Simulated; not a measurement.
# Strength of the Si–H bond: C2H2F2Si → C2HF2Si + H

Species: C2H2F2Si `C#C[SiH](F)F`, singlet; C2HF2Si `C#C[Si](F)F`, doublet; H atom, doublet. 

Shapes, held fixed at every level: PBE0-D4/def2-TZVP. Programs: an electronic-structure code. The zero-point and thermal change to 298 K, harmonic and unscaled (PBE0-D4/def2-TZVP), is -18.7 kJ/mol.

```json
{"level": "HF/def2-SVP", "kind": "Hartree–Fock", "ΔH(298 K) (kJ/mol)": "+332.2", "less CCSD(T)/CBS estimate": "-84.5"}
{"level": "HF/def2-TZVPP", "kind": "Hartree–Fock", "ΔH(298 K) (kJ/mol)": "+328.7", "less CCSD(T)/CBS estimate": "-88.0"}
{"level": "PBE-D4/def2-TZVPP", "kind": "GGA", "ΔH(298 K) (kJ/mol)": "+380.0", "less CCSD(T)/CBS estimate": "-36.7"}
{"level": "B3LYP-D4/def2-TZVPP", "kind": "global hybrid", "ΔH(298 K) (kJ/mol)": "+402.4", "less CCSD(T)/CBS estimate": "-14.3"}
{"level": "BHLYP-D4/def2-TZVPP", "kind": "global hybrid", "ΔH(298 K) (kJ/mol)": "+408.7", "less CCSD(T)/CBS estimate": "-8.0"}
{"level": "B2PLYP/def2-TZVPP", "kind": "double hybrid", "ΔH(298 K) (kJ/mol)": "+403.4", "less CCSD(T)/CBS estimate": "-13.3"}
{"level": "CCSD(T)/def2-TZVPP", "kind": "coupled cluster or CI", "ΔH(298 K) (kJ/mol)": "+410.1", "less CCSD(T)/CBS estimate": "-6.6"}
{"level": "CCSD(T)/CBS estimate", "kind": "coupled cluster or CI", "ΔH(298 K) (kJ/mol)": "+416.7", "less CCSD(T)/CBS estimate": "0.0"}
```

The highest level, CCSD(T)/CBS estimate, gives ΔH(298 K) = +416.7 kJ/mol; the levels span +328.7 to +416.7. The column of differences is taken from that level and isn't an error. Hartree–Fock misses the correlation of the pair that is broken and comes out low. No measured value is set beside it here. Open shells run unrestricted unless RO is named. The CBS estimate extrapolates MP2 from def2-TZVPP and def2-QZVPP and adds CCSD(T) − MP2 in the triple-zeta set, cores frozen.

Run times: 21 of the runs behind this (inputs of 6 to 11 atoms) needed 1.9 s to 7 min of wall time each (median 3.9 s), on 2 to 4 threads of Arm Neoverse V1 or Intel Xeon Platinum 8488C (where recorded). Of these: PBE-D4/def2-TZVPP single point (3 runs), 2.1 to 2.5 s each; B3LYP-D4/def2-TZVPP single point (3 runs), 2.8 to 3.8 s each; CCSD(T)/def2-SVP single point (3 runs), 1.9 to 5.5 s each; CCSD(T)/def2-TZVPP single point (4 runs), 29 s to 7 min each. Each time covers all that its run computed. Some hosts were shared, and the program was a development build.
